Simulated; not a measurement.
## Molecular dynamics of BrCl$_{2}$H$_{7}$Si$_{3}$

The input (input.yaml):

```yaml
crystal:
  periodic: [false, false, false]
  atoms:
    - { symbol: Si, position_ang: [-0.201322, 0.052161, -0.277585] }
    - { symbol: Cl, position_ang: [0.403865, 0.498722, 2.125932] }
    - { symbol: Si, position_ang: [2.118387, -0.276803, -0.589477] }
    - { symbol: H, position_ang: [2.483137, -1.607725, 0.006557] }
    - { symbol: H, position_ang: [2.418681, -0.289482, -2.064286] }
    - { symbol: H, position_ang: [2.89545, 0.817945, 0.088595] }
    - { symbol: Si, position_ang: [-1.288255, 2.092732, -0.740242] }
    - { symbol: H, position_ang: [-2.562988, 1.787851, -1.47277] }
    - { symbol: H, position_ang: [-1.557036, 2.836843, 0.534561] }
    - { symbol: H, position_ang: [-0.379588, 2.91315, -1.620357] }
    - { symbol: Cl, position_ang: [-0.857167, -1.434898, -1.642789] }
    - { symbol: Br, position_ang: [-2.380199, -0.653425, 1.283068] }
    - { symbol: H, position_ang: [-1.107764, -0.035172, 2.148493] }
basis:
  gaussian: { orbitals: def2-SVP }
hamiltonian:
  xc: pbe
md:
  timestep: 0.5
  n_steps: 200
  ensemble: nve
  temperature: 100.0
  initial_velocities: maxwell_boltzmann
  seed: 4858
```

Launched with:

```bash
$ dft run input.yaml --threads 4 --pin off --max-ram 5120MiB --backend cpu --events-out ev --progress --plain --runs-dir out
```

It starts at the highest image of a converged band, a first-order saddle point between two minima.

Output, in part (one step line in 3, the closing report, with atoms numbered from 0):

```
md step     0: t =     0.00 fs  T =   100.0 K  F+E_penalty+E_count = -118782.74255678 eV  E_kin = 0.142186 eV  conserved = -118782.60037079 eV  (28 SCF iters)
md step     3: t =     1.50 fs  T =    80.7 K  F+E_penalty+E_count = -118782.71488476 eV  E_kin = 0.114757 eV  conserved = -118782.60012824 eV  (31 SCF iters)
md step     6: t =     3.00 fs  T =    47.8 K  F+E_penalty+E_count = -118782.66759895 eV  E_kin = 0.067995 eV  conserved = -118782.59960388 eV  (31 SCF iters)
md step     9: t =     4.50 fs  T =    46.2 K  F+E_penalty+E_count = -118782.66529646 eV  E_kin = 0.065635 eV  conserved = -118782.59966125 eV  (24 SCF iters)
md step    12: t =     6.00 fs  T =    71.2 K  F+E_penalty+E_count = -118782.70146287 eV  E_kin = 0.101291 eV  conserved = -118782.60017168 eV  (31 SCF iters)
md step    15: t =     7.50 fs  T =    78.9 K  F+E_penalty+E_count = -118782.71254301 eV  E_kin = 0.112239 eV  conserved = -118782.60030429 eV  (31 SCF iters)
md step    18: t =     9.00 fs  T =    54.8 K  F+E_penalty+E_count = -118782.67792445 eV  E_kin = 0.077945 eV  conserved = -118782.59997954 eV  (29 SCF iters)
md step    21: t =    10.50 fs  T =    26.5 K  F+E_penalty+E_count = -118782.63728887 eV  E_kin = 0.037649 eV  conserved = -118782.59964002 eV  (24 SCF iters)
md step    24: t =    12.00 fs  T =    24.9 K  F+E_penalty+E_count = -118782.63503541 eV  E_kin = 0.035407 eV  conserved = -118782.59962804 eV  (24 SCF iters)
md step    27: t =    13.50 fs  T =    51.1 K  F+E_penalty+E_count = -118782.67261312 eV  E_kin = 0.072645 eV  conserved = -118782.59996841 eV  (31 SCF iters)
md step    30: t =    15.00 fs  T =    74.0 K  F+E_penalty+E_count = -118782.70553796 eV  E_kin = 0.105215 eV  conserved = -118782.60032275 eV  (31 SCF iters)
md step    33: t =    16.50 fs  T =    63.6 K  F+E_penalty+E_count = -118782.69062954 eV  E_kin = 0.090430 eV  conserved = -118782.60019968 eV  (31 SCF iters)
md step    36: t =    18.00 fs  T =    33.4 K  F+E_penalty+E_count = -118782.64710354 eV  E_kin = 0.047430 eV  conserved = -118782.59967324 eV  (31 SCF iters)
md step    39: t =    19.50 fs  T =    28.7 K  F+E_penalty+E_count = -118782.64041545 eV  E_kin = 0.040819 eV  conserved = -118782.59959676 eV  (29 SCF iters)
md step    42: t =    21.00 fs  T =    56.2 K  F+E_penalty+E_count = -118782.67996702 eV  E_kin = 0.079875 eV  conserved = -118782.60009227 eV  (31 SCF iters)
md step    45: t =    22.50 fs  T =    73.4 K  F+E_penalty+E_count = -118782.70471915 eV  E_kin = 0.104389 eV  conserved = -118782.60032977 eV  (31 SCF iters)
md step    48: t =    24.00 fs  T =    56.9 K  F+E_penalty+E_count = -118782.68102429 eV  E_kin = 0.080954 eV  conserved = -118782.60006984 eV  (31 SCF iters)
md step    51: t =    25.50 fs  T =    28.0 K  F+E_penalty+E_count = -118782.63953590 eV  E_kin = 0.039832 eV  conserved = -118782.59970376 eV  (24 SCF iters)
md step    54: t =    27.00 fs  T =    19.9 K  F+E_penalty+E_count = -118782.62789738 eV  E_kin = 0.028291 eV  conserved = -118782.59960618 eV  (24 SCF iters)
md step    57: t =    28.50 fs  T =    41.5 K  F+E_penalty+E_count = -118782.65891666 eV  E_kin = 0.059040 eV  conserved = -118782.59987655 eV  (31 SCF iters)
md step    60: t =    30.00 fs  T =    68.0 K  F+E_penalty+E_count = -118782.69699311 eV  E_kin = 0.096733 eV  conserved = -118782.60026002 eV  (29 SCF iters)
md step    63: t =    31.50 fs  T =    66.3 K  F+E_penalty+E_count = -118782.69456003 eV  E_kin = 0.094300 eV  conserved = -118782.60025973 eV  (31 SCF iters)
md step    66: t =    33.00 fs  T =    39.2 K  F+E_penalty+E_count = -118782.65556637 eV  E_kin = 0.055799 eV  conserved = -118782.59976743 eV  (31 SCF iters)
md step    69: t =    34.50 fs  T =    29.9 K  F+E_penalty+E_count = -118782.64203749 eV  E_kin = 0.042487 eV  conserved = -118782.59955047 eV  (23 SCF iters)
md step    72: t =    36.00 fs  T =    56.4 K  F+E_penalty+E_count = -118782.68020376 eV  E_kin = 0.080217 eV  conserved = -118782.59998659 eV  (31 SCF iters)
md step    75: t =    37.50 fs  T =    81.9 K  F+E_penalty+E_count = -118782.71680144 eV  E_kin = 0.116471 eV  conserved = -118782.60033036 eV  (31 SCF iters)
md step    78: t =    39.00 fs  T =    74.1 K  F+E_penalty+E_count = -118782.70554640 eV  E_kin = 0.105384 eV  conserved = -118782.60016287 eV  (31 SCF iters)
md step    81: t =    40.50 fs  T =    45.6 K  F+E_penalty+E_count = -118782.66465584 eV  E_kin = 0.064867 eV  conserved = -118782.59978859 eV  (31 SCF iters)
md step    84: t =    42.00 fs  T =    30.1 K  F+E_penalty+E_count = -118782.64235075 eV  E_kin = 0.042739 eV  conserved = -118782.59961206 eV  (24 SCF iters)
md step    87: t =    43.50 fs  T =    43.7 K  F+E_penalty+E_count = -118782.66189884 eV  E_kin = 0.062093 eV  conserved = -118782.59980598 eV  (31 SCF iters)
md step    90: t =    45.00 fs  T =    68.4 K  F+E_penalty+E_count = -118782.69749975 eV  E_kin = 0.097299 eV  conserved = -118782.60020076 eV  (31 SCF iters)
md step    93: t =    46.50 fs  T =    69.7 K  F+E_penalty+E_count = -118782.69947878 eV  E_kin = 0.099166 eV  conserved = -118782.60031310 eV  (31 SCF iters)
md step    96: t =    48.00 fs  T =    40.5 K  F+E_penalty+E_count = -118782.65751579 eV  E_kin = 0.057639 eV  conserved = -118782.59987680 eV  (31 SCF iters)
md step    99: t =    49.50 fs  T =    20.0 K  F+E_penalty+E_count = -118782.62800183 eV  E_kin = 0.028481 eV  conserved = -118782.59952085 eV  (23 SCF iters)
md step   102: t =    51.00 fs  T =    38.2 K  F+E_penalty+E_count = -118782.65419843 eV  E_kin = 0.054344 eV  conserved = -118782.59985447 eV  (25 SCF iters)
md step   105: t =    52.50 fs  T =    67.2 K  F+E_penalty+E_count = -118782.69585752 eV  E_kin = 0.095577 eV  conserved = -118782.60028018 eV  (31 SCF iters)
md step   108: t =    54.00 fs  T =    68.3 K  F+E_penalty+E_count = -118782.69729482 eV  E_kin = 0.097080 eV  conserved = -118782.60021434 eV  (31 SCF iters)
md step   111: t =    55.50 fs  T =    44.5 K  F+E_penalty+E_count = -118782.66308408 eV  E_kin = 0.063229 eV  conserved = -118782.59985486 eV  (31 SCF iters)
md step   114: t =    57.00 fs  T =    27.6 K  F+E_penalty+E_count = -118782.63884262 eV  E_kin = 0.039223 eV  conserved = -118782.59961994 eV  (23 SCF iters)
md step   117: t =    58.50 fs  T =    39.2 K  F+E_penalty+E_count = -118782.65546648 eV  E_kin = 0.055726 eV  conserved = -118782.59974075 eV  (25 SCF iters)
md step   120: t =    60.00 fs  T =    67.9 K  F+E_penalty+E_count = -118782.69670545 eV  E_kin = 0.096579 eV  conserved = -118782.60012635 eV  (31 SCF iters)
md step   123: t =    61.50 fs  T =    79.5 K  F+E_penalty+E_count = -118782.71339955 eV  E_kin = 0.113062 eV  conserved = -118782.60033766 eV  (31 SCF iters)
md step   126: t =    63.00 fs  T =    57.8 K  F+E_penalty+E_count = -118782.68211798 eV  E_kin = 0.082121 eV  conserved = -118782.59999713 eV  (31 SCF iters)
md step   129: t =    64.50 fs  T =    34.1 K  F+E_penalty+E_count = -118782.64804330 eV  E_kin = 0.048489 eV  conserved = -118782.59955460 eV  (24 SCF iters)
md step   132: t =    66.00 fs  T =    46.0 K  F+E_penalty+E_count = -118782.66520791 eV  E_kin = 0.065451 eV  conserved = -118782.59975684 eV  (24 SCF iters)
md step   135: t =    67.50 fs  T =    76.9 K  F+E_penalty+E_count = -118782.70957211 eV  E_kin = 0.109355 eV  conserved = -118782.60021665 eV  (31 SCF iters)
md step   138: t =    69.00 fs  T =    85.9 K  F+E_penalty+E_count = -118782.72232138 eV  E_kin = 0.122071 eV  conserved = -118782.60025083 eV  (31 SCF iters)
md step   141: t =    70.50 fs  T =    67.1 K  F+E_penalty+E_count = -118782.69527511 eV  E_kin = 0.095349 eV  conserved = -118782.59992653 eV  (31 SCF iters)
md step   144: t =    72.00 fs  T =    48.7 K  F+E_penalty+E_count = -118782.66885928 eV  E_kin = 0.069211 eV  conserved = -118782.59964840 eV  (23 SCF iters)
md step   147: t =    73.50 fs  T =    56.2 K  F+E_penalty+E_count = -118782.67964475 eV  E_kin = 0.079954 eV  conserved = -118782.59969078 eV  (24 SCF iters)
md step   150: t =    75.00 fs  T =    85.6 K  F+E_penalty+E_count = -118782.72170780 eV  E_kin = 0.121667 eV  conserved = -118782.60004077 eV  (31 SCF iters)
md step   153: t =    76.50 fs  T =   105.2 K  F+E_penalty+E_count = -118782.74992187 eV  E_kin = 0.149596 eV  conserved = -118782.60032607 eV  (31 SCF iters)
md step   156: t =    78.00 fs  T =    92.0 K  F+E_penalty+E_count = -118782.73085219 eV  E_kin = 0.130753 eV  conserved = -118782.60009964 eV  (31 SCF iters)
md step   159: t =    79.50 fs  T =    67.7 K  F+E_penalty+E_count = -118782.69592412 eV  E_kin = 0.096304 eV  conserved = -118782.59961964 eV  (31 SCF iters)
md step   162: t =    81.00 fs  T =    73.5 K  F+E_penalty+E_count = -118782.70412241 eV  E_kin = 0.104438 eV  conserved = -118782.59968453 eV  (31 SCF iters)
md step   165: t =    82.50 fs  T =   104.2 K  F+E_penalty+E_count = -118782.74822865 eV  E_kin = 0.148090 eV  conserved = -118782.60013818 eV  (31 SCF iters)
md step   168: t =    84.00 fs  T =   120.3 K  F+E_penalty+E_count = -118782.77131220 eV  E_kin = 0.171052 eV  conserved = -118782.60026030 eV  (31 SCF iters)
md step   171: t =    85.50 fs  T =   108.5 K  F+E_penalty+E_count = -118782.75426661 eV  E_kin = 0.154281 eV  conserved = -118782.59998600 eV  (31 SCF iters)
md step   174: t =    87.00 fs  T =    92.1 K  F+E_penalty+E_count = -118782.73065114 eV  E_kin = 0.130969 eV  conserved = -118782.59968264 eV  (31 SCF iters)
md step   177: t =    88.50 fs  T =    98.8 K  F+E_penalty+E_count = -118782.74014363 eV  E_kin = 0.140488 eV  conserved = -118782.59965594 eV  (24 SCF iters)
md step   180: t =    90.00 fs  T =   130.8 K  F+E_penalty+E_count = -118782.78597317 eV  E_kin = 0.186015 eV  conserved = -118782.59995797 eV  (30 SCF iters)
md step   183: t =    91.50 fs  T =   160.7 K  F+E_penalty+E_count = -118782.82881538 eV  E_kin = 0.228524 eV  conserved = -118782.60029126 eV  (29 SCF iters)
md step   186: t =    93.00 fs  T =   160.5 K  F+E_penalty+E_count = -118782.82839186 eV  E_kin = 0.228210 eV  conserved = -118782.60018235 eV  (31 SCF iters)
md step   189: t =    94.50 fs  T =   142.1 K  F+E_penalty+E_count = -118782.80168560 eV  E_kin = 0.201980 eV  conserved = -118782.59970570 eV  (30 SCF iters)
md step   192: t =    96.00 fs  T =   146.4 K  F+E_penalty+E_count = -118782.80777770 eV  E_kin = 0.208138 eV  conserved = -118782.59963985 eV  (30 SCF iters)
md step   195: t =    97.50 fs  T =   179.4 K  F+E_penalty+E_count = -118782.85512439 eV  E_kin = 0.255061 eV  conserved = -118782.60006388 eV  (31 SCF iters)
md step   198: t =    99.00 fs  T =   204.6 K  F+E_penalty+E_count = -118782.89114871 eV  E_kin = 0.290874 eV  conserved = -118782.60027422 eV  (31 SCF iters)
md step   200: t =   100.00 fs  T =   204.9 K  F+E_penalty+E_count = -118782.89155584 eV  E_kin = 0.291390 eV  conserved = -118782.60016614 eV  (30 SCF iters)
Total energy: -118782.89160054 eV, -4365.1907523842 hartree
Atom 0 at    -0.070266     0.144934    -0.212106 Å, force     0.395880     0.256013    -0.210995 eV/Å
Atom 1 at     0.401521     0.510197     1.984585 Å, force     0.174738    -0.207616    -0.280717 eV/Å
Atom 2 at     2.201540    -0.327553    -0.624975 Å, force    -0.052342    -0.113119    -0.023743 eV/Å
Atom 3 at     2.314604    -1.720557    -0.041663 Å, force     0.126744     0.180668     0.027182 eV/Å
Atom 4 at     2.527151    -0.417505    -2.081426 Å, force    -0.030797     0.011645    -0.181772 eV/Å
Atom 5 at     3.146376     0.649019     0.015925 Å, force    -0.010446    -0.051386     0.101677 eV/Å
Atom 6 at    -1.297134     2.085359    -0.748457 Å, force     0.127036     0.434814     0.297557 eV/Å
Atom 7 at    -2.614216     1.739261    -1.363353 Å, force    -0.132700    -0.083152     0.019812 eV/Å
Atom 8 at    -1.473463     2.989306     0.484586 Å, force     0.059203    -0.364303    -0.456652 eV/Å
Atom 9 at    -0.494020     2.821742    -1.795332 Å, force     0.005450     0.018821     0.071371 eV/Å
Atom 10 at    -0.843575    -1.354951    -1.572942 Å, force     0.129588     0.128616     0.465900 eV/Å
Atom 11 at    -2.453193    -0.700010     1.308517 Å, force    -0.861593    -0.289853     0.033264 eV/Å
Atom 12 at    -1.546782    -0.125684     2.292806 Å, force     0.069239     0.078853     0.137116 eV/Å
Dipole moment:    -0.067954     0.186836     0.061809 e Å
```

All steps were run. The conserved energy stayed within 0.066 meV per atom of its start (net change 0.016 meV per atom), so the integration is sound. A run of 0.1 ps of so small a system gives no equilibrium averages. The orbitals stay closed-shell, which can raise the energy where a bond breaks towards radicals; this wasn't checked here.

Between its relaxed ends the band would form Si1–Br12, Cl2–H13 and break Si1–Cl2, Br12–H13. These pairs go: Si1–Br12 2.77 → 2.95 Å, Cl2–H13 1.60 → 2.07 Å, Si1–Cl2 2.52 → 2.28 Å, Br12–H13 1.66 → 1.46 Å. In the last frame they stand as before the step (other bonds may differ from the relaxed reactants and products). It ends as BrH + Cl2H6Si3. Pairs count as bonded within 1.25 times the sum of covalent radii (0.12 Å more for H–H).

Last frame:

```xyz
13
Properties=species:S:1:pos:R:3
Si -0.070 0.145 -0.212
Cl 0.402 0.510 1.985
Si 2.201 -0.328 -0.625
H 2.315 -1.721 -0.042
H 2.527 -0.417 -2.081
H 3.146 0.649 0.016
Si -1.297 2.085 -0.749
H -2.614 1.739 -1.363
H -1.474 2.989 0.485
H -0.494 2.822 -1.795
Cl -0.844 -1.355 -1.573
Br -2.453 -0.700 1.308
H -1.547 -0.126 2.293
```

Time of the run: 8 min on 4 threads of Arm Neoverse V2 (shared host), peak memory 0.29 GiB.
